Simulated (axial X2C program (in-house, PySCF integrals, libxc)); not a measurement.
## Which molecule has these constants?

Calculated with an in-house relativistic program for diatomic molecules, spin-free (one-electron X2C) or two-component (2c: spin–orbit coupling with atomic mean-field Coulomb and Gaunt terms, which also bring small scalar terms), in Dyall basis sets with cores contracted in-house; open shells are unrestricted.

A two-component PBE0 calculation in a Dyall 3-zeta basis gave Re = 2.238 Å, ωe = 379.4 cm⁻¹, De = 2.83 eV, dipole magnitude 8.11 D, Ω = 1/2.

Which molecule is it?
A. LiO
B. RbO
C. CsO
D. KO
E. FrO

B. The others have KO 2.152 Å and 426.1 cm⁻¹ (Ω = 1/2); LiO 1.682 Å and 819.2 cm⁻¹ (Ω = 3/2); CsO 2.281 Å and 359.1 cm⁻¹ (Ω = 1/2); FrO 2.334 Å and 352.7 cm⁻¹ (Ω = 1/2).

Each entry is the lowest single determinant of a limited PBE0 search at one distance. De goes to single-determinant-based atoms at the same level (for ions the charge split of lowest energy) and is withheld (n/a) where an atom does not fit its ground term or J level. Main or longest-lived isotopes. One determinant is a doubtful description, or other states lie close, for RbO, KO, LiO, CsO, FrO; these need not be ground states, and all values refer to the states named. Some light 2c atoms are not at their ground J level, so De misses part of their lowering (0.04 eV or less). The functionals have no current term, which raises determinants with orbital currents.

Timing: 5 timed runs behind this (inputs of 2 atoms) needed 1.3 to 9 s of wall time each (median 7.4 s), on one thread of Arm Neoverse V1 or Arm Neoverse V2. The hosts were shared with other jobs, which can slow a run.
